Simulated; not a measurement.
Problem. These are the eigenvalues of the occupied orbitals of an atom or ion with whole-number occupations (hartree). All-electron calculation, Dirac Kohn-Sham, BLYP, spin-unpolarised, spherical densities, finite nucleus; Fermi nuclear charge, rms radius of each element as measured or else 0.836 A^(1/3) + 0.57 fm. Program: a radial shooting solver on a logarithmic mesh with Libxc functionals.

| orbital | eigenvalue |
|---|---|
| 1s1/2 | -5637.161 |
| 2s1/2 | -1105.243 |
| 2p1/2 | -1072.288 |
| 2p3/2 | -821.2529 |
| 3s1/2 | -292.3217 |
| 3p1/2 | -276.7320 |
| 3p3/2 | -217.2133 |
| 3d3/2 | -192.7173 |
| 3d5/2 | -181.5633 |
| 4s1/2 | -82.74179 |
| 4p1/2 | -75.37329 |
| 4p3/2 | -58.99164 |
| 4d3/2 | -47.40025 |
| 4d5/2 | -44.54551 |
| 4f5/2 | -29.28002 |
| 4f7/2 | -28.47236 |
| 5s1/2 | -23.08147 |
| 5p1/2 | -19.95886 |
| 5p3/2 | -15.55358 |
| 5d3/2 | -10.95981 |
| 5d5/2 | -10.29983 |
| 6s1/2 | -6.88365 |
| 6p1/2 | -5.81435 |
| 5f5/2 | -5.04842 |
| 5f7/2 | -4.92630 |
| 6p3/2 | -4.87564 |

Which element is it, and in what charge state? The configuration may be excited. Open shells, if any, fill j = l - 1/2 first.

Solution. Z = 103, lawrencium, charge +8: Lr8+ in [Rn] 5f9. The list shows which subshells hold electrons but not how many an open one holds; the 1s level, -5637.2 hartree, gives Z - s = 106.2 by -(Z - s)^2/2, which with screening and relativity narrows Z to a few neighbours, and the depths of the outer levels then fix element, charge and occupations together.

Timing: the calculation behind this took 0.21 s of wall time on one thread (processor not recorded).
